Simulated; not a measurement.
Consider the formal exchange of groups at a Ge–Cl bond: `[SH][GeH2][Cl]` + `C[SiH3]` → `C[SiH2][GeH2][SH]` + HCl.

Gas-phase electronic energies from the program, PBE0-D4/def2-TZVP geometries. CBS: MP2 limit from def2 TZ/QZ plus the TZ coupled-cluster correction, frozen cores. This one scheme is used for every species. For Ge outer-core shells are correlated without core-valence functions, which leaves a few kJ/mol of doubt a bond. Scalar relativity is left out up to krypton. Each species was taken in one conformer, which may not be the lowest.

| species | CCSD(T)/CBS(def2) energy (Eh) |
| --- | --- |
| `[SH][GeH2][Cl]` | -2935.52817 |
| `C[SiH3]` | -330.73916 |
| `C[SiH2][GeH2][SH]` | -2805.86577 |
| HCl | -460.38127 |

Q: Work out ΔE.

A: ΔE = (-2805.86577) + (-460.38127) − (-2935.52817) − (-330.73916) = 0.02029 Eh = +53.3 kJ/mol.

Largest T1 diagnostic among the species: 0.011.

From PBE to PBE0 (25 % exact exchange), in def2-TZVPP and without D4, ΔE moves by +3.5 kJ/mol. In def2-TZVPP, CCSD(T) changes the Hartree–Fock value by −28.3 kJ/mol (the triples alone add −2.3 kJ/mol) and MP2 changes it by −23.9 kJ/mol.

Wall times of runs on species here (2 to 12 atoms): PBE0-D4/def2-TZVPP single point (4 runs), 0.2 to 5.5 s each; CCSD(T)/def2-TZVPP single point (4 runs), 0.25 s to 5.3 min each. They ran on 2 to 4 threads of Arm Neoverse V1 or Arm Neoverse V2 (where recorded). Some hosts were shared with other jobs. The program was a development build.
